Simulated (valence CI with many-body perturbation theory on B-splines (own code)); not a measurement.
No30+: key properties

Level of theory: configuration interaction combined with many-body perturbation theory (CI+MBPT): four valence electrons over a frozen Dirac-Fock core [Xe] 4f14, radial functions for each j: 7 s, 7 p, 8 d, 6 f, 4 g, 1 h, with the one-electron correlation potential Σ1 (screened to all orders), the two-electron term Σ2, the three-electron term Σ3, Breit, model QED; selected single and double excitations, second order for the rest, scaled by the run's own slope (own B-spline code, finite nucleus).

No measured spectrum was set against this ion. As an estimate, large intervals hold to a few tenths of a per cent, small ones and those within an open d or f shell to about a per cent. The list stops below the first excitations out of the core.

Levels are named by their leading jj configuration (3d3/2^4 stands for four electrons in 3d with j = 3/2), which in mixed levels can hold well under half, so a name can repeat and another be missing.

Rates and lifetimes use the calculated energies. Strong lines usually hold to 10 to 20 %, long lifetimes can be off by a factor of two.

What is the ground level?

(5d3/2^4) J=0, composition 60 % 5d⁴ ³P + 25 % 5d⁴ ⁵D + 14 % 5d⁴ ¹S.

What is the ionisation energy?

935.43 eV; NIST lists 934 ± 4 eV (theoretical).

How well does LS coupling describe the low levels?

Among the lowest 20 levels the leading LS term, summed over configurations, holds 48 % on average. For single configurations the figures are 48 % in LS and 98 % in jj coupling. Terms mix most in the J = 4 level at 182870 cm⁻¹, where the leading one holds 28 %.

Name the longest-lived excited levels whose lifetime is computed, and their main decay.

(5d3/2^3 5d5/2) J=3 at 194310 cm⁻¹ lives 66.0 ms, mostly by M1 to (5d3/2^3 5d5/2) J=4. The lifetime of (5d3/2^3 5d5/2) J=4 is too uncertain to give, and may be longer.

Timing: the run behind this took 2.4 min on one thread of Intel Xeon at 2.3 GHz. The host was shared with other jobs.
